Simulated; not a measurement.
Reactions of `[CH3][Y]([OH])[F]`.

Program: an electronic-structure code. Geometries: PBE0-D4/def2-TZVP. ΔE: electronic, gas phase. CBS: MP2 limit from def2 TZ/QZ plus the TZ coupled-cluster correction, frozen cores. This one scheme is used for every species. def2 core potentials past Kr. For Y outer-core shells are correlated without core-valence functions, which leaves a few kJ/mol of doubt a bond. One conformer a species, not always the lowest.

Task: Order these by ΔE at CCSD(T)/CBS, lowest first. (Best estimate.)
A. `[CH3][Y]([OH])[F]` + CH₃OH → `C[O][Y]([CH3])[F]` + H₂O
B. `[CH3][Y]([OH])[F]` + CH₄ → `[CH3][Y]([CH3])[OH]` + H–F
C. `[CH3][Y]([OH])[F]` + H–F → `[OH][Y]([F])[F]` + CH₄
D. `[CH3][Y]([OH])[F]` + NH₃ → `[NH2][Y]([OH])[F]` + CH₄
E. `[CH3][Y]([OH])[F]` + CH₄ → `[CH3][Y]([CH3])[F]` + H₂O
F. `[CH3][Y]([OH])[F]` + H₂O → `[OH][Y]([OH])[F]` + CH₄
G. `[CH3][Y]([OH])[F]` + HCl → `[CH3][Y]([F])[Cl]` + H₂O
H. `[CH3][Y]([OH])[F]` + NH₃ → `[CH3][Y]([NH2])[F]` + H₂O

Result: C (-2.65 eV), F (-2.09 eV), D (-1.31 eV), G (-0.61 eV), A (-0.06 eV), H (+0.78 eV), E (+2.13 eV), B (+2.70 eV).

Largest T1 diagnostic: 0.015, for `[OH][Y]([F])[F]`.

Wall-clock times of runs on species here (2 to 11 atoms): PBE0-D4/def2-TZVP relaxation (15 runs), 0.65 to 62 s each; PBE0-D4/def2-TZVP vibrational analysis (15 runs), 0.8 s to 2.2 min each. They ran on 2 to 4 threads of various AMD EPYC, Arm Neoverse and Intel Xeon processors (where recorded). Some hosts were shared with other jobs. The program was a development build.
